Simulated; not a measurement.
All-electron atom: Fr III in [Hg] 6p5 (the NIST ground configuration). Method: Dirac Kohn-Sham, LDA (Slater exchange, Perdew-Wang correlation), spin-unpolarised, spherical densities, finite nucleus; open shells are shared between the two j in proportion to 2j + 1; Fermi nuclear charge, rms radius 5.6951 fm; computed with a radial shooting solver on a logarithmic mesh with Libxc functionals. Some entries of the table are withheld. Estimate them.

| orbital | occ. | eigenvalue (hartree) | r(max) (bohr) |
|---|---|---|---|
| 1s1/2 | 2 | -3713.182 | 0.008962 |
| 2s1/2 | 2 | -679.2172 | 0.05281 |
| 2p1/2 | 2 | -654.4016 | 0.03816 |
| 2p3/2 | 4 | -547.6182 | 0.04647 |
| 3s1/2 | 2 | -167.9528 | 0.1487 |
| 3p1/2 | 2 | -156.5590 | 0.1380 |
| 3p3/2 | 4 | -132.3345 | 0.1547 |
| 3d3/2 | 4 | -113.6746 | (1) |
| 3d5/2 | 6 | -108.6215 | (2) |
| 4s1/2 | 2 | -41.04332 | 0.3324 |
| 4p1/2 | 2 | -35.98365 | 0.3288 |
| 4p3/2 | 4 | -29.84572 | 0.3619 |
| 4d3/2 | 4 | -21.61515 | (3) |
| 4d5/2 | 6 | -20.47264 | (4) |
| 4f5/2 | 6 | -9.70056 | 0.3117 |
| 4f7/2 | 8 | -9.42033 | 0.3161 |
| 5s1/2 | 2 | -8.70734 | (5) |
| 5p1/2 | 2 | -6.84019 | 0.7303 |
| 5p3/2 | 4 | -5.51434 | 0.8041 |
| 5d3/2 | 4 | -2.81180 | 0.8933 |
| 5d5/2 | 6 | -2.62768 | 0.9196 |
| 6s1/2 | 2 | -1.61463 | 1.570 |
| 6p1/2 | 1.66667 | -1.13132 | 1.750 |
| 6p3/2 | 3.33333 | -0.94286 | 1.961 |

Answer. 
(1) 3d3/2 r(max) (bohr): 0.1194
(2) 3d5/2 r(max) (bohr): 0.1239
(3) 4d3/2 r(max) (bohr): 0.3509
(4) 4d5/2 r(max) (bohr): 0.3608
(5) 5s1/2 r(max) (bohr): 0.7046

Run time: the run behind this took 0.23 s of wall time on one thread (processor not recorded).
